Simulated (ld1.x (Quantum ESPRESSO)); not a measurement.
PW91 ultrasoft dataset for gallium, scalar-relativistic all-electron reference.

gallium, ultrasoft, made with ld1.x (Quantum ESPRESSO) 7.5 (PW91, scalar-relativistic). Core [Ne], reference 3s2 3p6 3d10 4s2 4p1. Waves: 3s (bound): rcut 1.00, rcutus 1.20 bohr; 4s (bound): rcut 1.00, rcutus 1.20 bohr; 3p (bound): rc 0.95 bohr; 4p (bound): rc 0.95 bohr; 3d (bound): rcut 1.05, rcutus 1.35 bohr; 3d channel at -0.3 Ry: rcut 1.05, rcutus 1.35 bohr; 4f channel at 0.3 Ry: rcut 1.15, rcutus 1.35 bohr. Local part: all-electron potential smoothed inside 1.20 bohr (lloc = -1). Core correction: a·sin(br)/r model core inside 0.80 bohr. Augmentation charge: PSQ, radius 1.05 bohr.

All-electron outer shells of the reference configuration (PW91, scalar-relativistic, ld1.x):

```csv
shell,level (eV),outermost node (bohr),outermost maximum (bohr)
2s,-1262.59,0.07,0.18
2p,-1099.31,–,0.15
3s,-148.12,0.27,0.56
3p,-98.91,0.24,0.56
3d,-19.24,–,0.53
4s,-9.02,0.81,1.90
4p,-2.62,0.87,2.53
```

(1) Does the generator finish with these settings?

Results:

(1) No. ld1.x (Quantum ESPRESSO) 7.5 stopped with "run_pseudo: Errors in PS-KS equation": the pseudo-atom solver did not find the valence states with the expected number of nodes, which is the usual sign of a ghost state. Before that it printed "Warning: n=3, l=1 expected 1 nodes, found 2".

The calculation behind this lasted 0.94 s of wall time on one thread (processor not recorded).
